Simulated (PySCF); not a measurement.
Molecule: `C1CC=C(C)[Se]1`, C₅H₈Se.

Bonds (- single, = double, # triple, : aromatic): C1-C2, C2=C3, C3-C4, C4-C5, C5-Se6, Se6-C2. C1 carries H7, H8, H9; C3 carries H10; C4 carries H11, H12; C5 carries H13, H14.

Frames of a GFN2-xTB Langevin trajectory at 300 K; GIAO PBE0/pcSseg-1 shieldings in PySCF 2.14.0 with density-fitted response routines, gas phase, non-relativistic; equivalent atoms averaged within each frame.

Shifts are taken against calculated references (same method and geometry level): TMS for 13C (σref 186.93), 1H (σref 31.72); Me2Se for 77Se (σref 1758.31). The references are static minima.

Q: How do the shifts (ppm) fluctuate along the trajectory?

A: 
```
         time (fs)     C2     C3    C4    C5    C1  Se6   H10  H13/H14  H11/H12  H7/H8/H9
               250  156.5  124.8  38.6  36.7  21.6  372  5.61     3.79     3.21      2.06
               425  161.0  129.9  43.9  36.9  19.0  335  5.85     3.66     3.49      1.68
               625  158.7  130.0  40.9  43.1  21.5  483  5.61     3.66     2.71      2.42
               800  156.5  130.5  44.7  42.5  25.2  521  5.36     3.89     3.52      2.77
              1000  160.1  125.5  45.7  35.6  20.5  499  4.65     3.47     3.49      2.66
    mean of frames  158.5  128.1  42.8  39.0  21.6  442  5.41     3.69     3.28      2.32
standard deviation    2.1    2.8   2.9   3.5   2.3   83  0.46     0.16     0.34      0.45
```

5 frames give an uncertainty of the mean of about the standard deviation over 2.2 at best, since frames this close in time may not be independent; classical motion lacks zero-point vibration, and the reference would need the same averaging.

Run times: 5 timed runs behind this (PBE0/pcSseg-1 NMR shielding; inputs of 14 atoms) took 19 to 20 s of wall time each (median 20 s), on one thread of Intel Xeon Platinum 8488C. The hosts were shared with other jobs.
